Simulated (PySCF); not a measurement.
Isomers of C5H10F2O2Si.

All values: PBE0/pcSseg-1 (PySCF) at GFN2-xTB geometries, gas phase, one conformer each.

Problem. Rank by LUMO energy, lowest first.
A. `[CH3:1][CH2:2][C@:3]([F:4])([SiH2:5][F:6])[C:7](=[O:8])[O:9][CH3:10]` with C1–C2–C3–F4 -62°, C2–C3–Si5–F6 44°, C2–C3–C7–O8 65°, C3–C7–O9–C10 -178°
B. `[CH3:1][CH2:2][C@:3]1([CH:4]([F:5])[F:6])[CH2:7][O:8][SiH2:9][O:10]1` with C1–C2–C3–C4 -64°, C2–C3–C4–F5 -55°, C2–C3–C7–O8 -97°, C3–C7–O8–Si9 -19°, C7–O8–Si9–O10 8°, O8–Si9–O10–C3 7°
C. `[CH3:1][O:2][C@@H:3]1[C@H:4]([SiH3:5])[C@H:6]1[O:7][CH:8]([F:9])[F:10]` with C1–O2–C3–C4 151°, C4–C6–O7–C8 -77°, C6–O7–C8–F9 -80°

Solution. A (-0.38 eV), B (0.37 eV), C (0.77 eV).

Problem. Rank by the lowest Hirshfeld charge on any atom, lowest value first.
A. `[CH3:1][O:2][C@@H:3]1[C@H:4]([SiH3:5])[C@H:6]1[O:7][CH:8]([F:9])[F:10]` with C1–O2–C3–C4 151°, C4–C6–O7–C8 -77°, C6–O7–C8–F9 -80°
B. `[CH3:1][CH2:2][C@:3]([F:4])([SiH2:5][F:6])[C:7](=[O:8])[O:9][CH3:10]` with C1–C2–C3–F4 -62°, C2–C3–Si5–F6 44°, C2–C3–C7–O8 65°, C3–C7–O9–C10 -178°
C. `[F:1][CH:2]([F:3])[O:4][CH2:5][O:6][SiH:7]1[CH2:8][CH2:9][CH2:10]1` with F1–C2–O4–C5 -156°, C2–O4–C5–O6 62°, O4–C5–O6–Si7 55°, C5–O6–Si7–C8 179°, O6–Si7–C8–C9 -130°, Si7–C8–C9–C10 16°, C8–C9–C10–Si7 -16°, O6–Si7–C10–C9 118°
D. `[CH3:1][CH2:2][C@:3]1([CH:4]([F:5])[F:6])[CH2:7][O:8][SiH2:9][O:10]1` with C1–C2–C3–C4 -64°, C2–C3–C4–F5 -55°, C2–C3–C7–O8 -97°, C3–C7–O8–Si9 -19°, C7–O8–Si9–O10 8°, O8–Si9–O10–C3 7°

Solution. B (-0.255 e), D (-0.241 e), C (-0.216 e), A (-0.143 e).

Problem. Rank by dipole moment, highest first.
A. `[CH3:1][CH2:2][C@:3]1([CH:4]([F:5])[F:6])[CH2:7][O:8][SiH2:9][O:10]1` with C1–C2–C3–C4 -64°, C2–C3–C4–F5 -55°, C2–C3–C7–O8 -97°, C3–C7–O8–Si9 -19°, C7–O8–Si9–O10 8°, O8–Si9–O10–C3 7°
B. `[CH3:1][CH2:2][C@:3]([F:4])([SiH2:5][F:6])[C:7](=[O:8])[O:9][CH3:10]` with C1–C2–C3–F4 -62°, C2–C3–Si5–F6 44°, C2–C3–C7–O8 65°, C3–C7–O9–C10 -178°
C. `[F:1][CH:2]([F:3])[O:4][CH2:5][O:6][SiH:7]1[CH2:8][CH2:9][CH2:10]1` with F1–C2–O4–C5 -156°, C2–O4–C5–O6 62°, O4–C5–O6–Si7 55°, C5–O6–Si7–C8 179°, O6–Si7–C8–C9 -130°, Si7–C8–C9–C10 16°, C8–C9–C10–Si7 -16°, O6–Si7–C10–C9 118°
D. `[CH3:1][O:2][C@@H:3]1[C@H:4]([SiH3:5])[C@H:6]1[O:7][CH:8]([F:9])[F:10]` with C1–O2–C3–C4 151°, C4–C6–O7–C8 -77°, C6–O7–C8–F9 -80°

Solution. C (2.59 D), D (2.20 D), B (2.01 D), A (1.78 D).

All values together:

```
                            SMILES  μ (D)  HOMO (eV)  LUMO (eV)  lowest IAO charge (e)  highest IAO charge (e)  lowest Hirshfeld charge (e)  highest Hirshfeld charge (e)
          CC[C@]1(C(F)F)CO[SiH2]O1   1.78      -8.20       0.37             -0.652 (O)             +1.217 (Si)                   -0.241 (O)                   +0.474 (Si)
                FC(F)OCO[SiH]1CCC1   2.59      -7.98       0.46             -0.620 (O)             +1.093 (Si)                   -0.216 (O)                   +0.421 (Si)
CO[C@@H]1[C@H]([SiH3])[C@H]1OC(F)F   2.20      -7.66       0.77             -0.445 (C)             +0.622 (Si)                   -0.143 (C)                   +0.311 (Si)
         CC[C@](F)([SiH2]F)C(=O)OC   2.01      -8.17      -0.38             -0.537 (F)             +1.098 (Si)                   -0.255 (O)                   +0.427 (Si)
```

Conformers: `[CH3:1][CH2:2][C@:3]1([CH:4]([F:5])[F:6])[CH2:7][O:8][SiH2:9][O:10]1` with C1–C2–C3–C4 -64°, C2–C3–C4–F5 -55°, C2–C3–C7–O8 -97°, C3–C7–O8–Si9 -19°, C7–O8–Si9–O10 8°, O8–Si9–O10–C3 7°; `[F:1][CH:2]([F:3])[O:4][CH2:5][O:6][SiH:7]1[CH2:8][CH2:9][CH2:10]1` with F1–C2–O4–C5 -156°, C2–O4–C5–O6 62°, O4–C5–O6–Si7 55°, C5–O6–Si7–C8 179°, O6–Si7–C8–C9 -130°, Si7–C8–C9–C10 16°, C8–C9–C10–Si7 -16°, O6–Si7–C10–C9 118°; `[CH3:1][O:2][C@@H:3]1[C@H:4]([SiH3:5])[C@H:6]1[O:7][CH:8]([F:9])[F:10]` with C1–O2–C3–C4 151°, C4–C6–O7–C8 -77°, C6–O7–C8–F9 -80°; `[CH3:1][CH2:2][C@:3]([F:4])([SiH2:5][F:6])[C:7](=[O:8])[O:9][CH3:10]` with C1–C2–C3–F4 -62°, C2–C3–Si5–F6 44°, C2–C3–C7–O8 65°, C3–C7–O9–C10 -178°.

Timing: 4 timed runs behind this (PBE0/pcSseg-1 NMR shielding; inputs of 20 atoms) took 50 s to 2.2 min of wall time each, on one thread of various Arm Neoverse and Intel Xeon processors. The hosts were shared, so the times are rough.
